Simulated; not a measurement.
Reaction (redistribution): `OP[SiH2][GaH2]` + `Cl[SiH]1CN1` → `P[SiH2][GaH2]` + `O[Si]1(Cl)CN1`

Isolated molecules relaxed with PBE0-D4/def2-TZVP; ΔE leaves out vibrations. CCSD(T)/CBS adds triple-zeta CCSD(T) − MP2 to the extrapolated MP2 energy (def2 sets, frozen cores). For Ga outer-core shells are correlated without core-valence functions, which leaves a few kJ/mol of doubt a bond. Scalar relativity is left out up to krypton. One conformer a species, not always the lowest. Close contacts that the SMILES don't draw, and that count in the energies: Ga···O 2.19 Å in `OP[SiH2][GaH2]`.

```json
{"species": "`OP[SiH2][GaH2]`", "MP2/def2-TZVPP energy (Eh)": "-2632.08957"}
{"species": "`Cl[SiH]1CN1`", "MP2/def2-TZVPP energy (Eh)": "-843.83816"}
{"species": "`P[SiH2][GaH2]`", "MP2/def2-TZVPP energy (Eh)": "-2556.93480"}
{"species": "`O[Si]1(Cl)CN1`", "MP2/def2-TZVPP energy (Eh)": "-919.02977"}
```

Q: Work out ΔE.

A: ΔE = (-2556.93480) + (-919.02977) − (-2632.08957) − (-843.83816) = -0.03684 Eh = -96.7 kJ/mol. CCSD(T)/CBS gives -94.5 kJ/mol.

Largest T1 diagnostic among the species: 0.014.

From PBE to PBE0 (25 % exact exchange), in def2-TZVPP and without D4, ΔE moves by −5.8 kJ/mol. The D4 term adds +3.8 kJ/mol with B3LYP and +1.7 kJ/mol with PBE0; it sums over pairs of atoms, weighted by their polarisabilities, and B3LYP, whose exchange is more repulsive, gets the larger term.

B3LYP here is the variant with VWN-RPA as its local correlation; programs differ in this.

Wall times of runs on species here (8 to 10 atoms): PBE0-D4/def2-TZVPP single point (4 runs), 2.2 to 5.5 s each on 2 to 4 threads; PBE0-D4/def2-TZVP vibrational analysis (3 runs), 37 s to 2.4 min each on 2 threads, plus one NVIDIA H100 GPU for one of the runs. They ran on various AMD EPYC, Arm Neoverse and Intel Xeon processors. The hosts and some GPUs were shared, so the times are rough. The program was a development build.
